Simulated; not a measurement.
Ionisation ladder of zinc, from Zn22+ to Zn29+. Each ion is in the ground configuration listed by NIST, and IE = E(next ion) - E(this ion), with E = 0 for the bare nucleus. All-electron calculation, Dirac Kohn-Sham, exchange-only PBE, spin-unpolarised, spherical densities, finite nucleus; open shells fill j = l - 1/2 first; Fermi nuclear charge, rms radius 3.9283 fm. Program: a radial shooting solver on a logarithmic mesh with Libxc functionals.

species  configuration  E (hartree)  IE, Delta-SCF (eV)  -e(HOMO) (eV)   HOMO  <r> HOMO (bohr)  IE, NIST (eV)       kind  error (eV)
Zn22+     [He] 2s2 2p4  -1428.15594              2085.1         2024.5  2p3/2            0.189           2085  semi-emp.        +0.1
Zn23+     [He] 2s2 2p3  -1351.52955              2207.7         2146.1  2p3/2            0.186           2214  semi-emp.        -6.3
Zn24+     [He] 2s2 2p2  -1270.39624              2361.9         2298.3  2p1/2            0.180           2358  semi-emp.        +3.9
Zn25+     [He] 2s2 2p1  -1183.59864              2490.0         2425.7  2p1/2            0.178           2492  semi-emp.        -1.5
Zn26+         [He] 2s2  -1092.09236              2674.3         2621.0  2s1/2            0.207           2670  semi-emp.        +4.4
Zn27+         [He] 2s1   -993.81413              2778.3         2727.1  2s1/2            0.205         2782.0     theory        -3.7
Zn28+             [He]   -891.71190             11917.4        11688.4  1s1/2           0.0499        11864.9     theory       +52.5
Zn29+              1s1   -453.75386             12347.3        12143.5  1s1/2           0.0493        12388.9     theory       -41.7

Reference values: NIST Atomic Spectra Database (exp. = measured, semi-emp. = semi-empirical, theory = theoretical value adopted there). Errors are taken from the NIST values before rounding. The ionisation energy per charge of the ion left behind rises most, in proportion, at Zn28+ ([He]), from 99.227 to 410.95 eV. Against the entries that are not theoretical the mean signed error is 0.0 % and the largest -0.3 %. Spin polarisation and multiplet splitting are left out, so open shells lie too high by an amount that depends on their filling.

Beside tabulated values, note that spin-unpolarised runs miss the spin-polarisation part of the exchange energy of open shells.

Cost: 8 timed runs behind this took 0.02 to 0.03 s of wall time each (median 0.03 s), on one thread (processor not recorded).
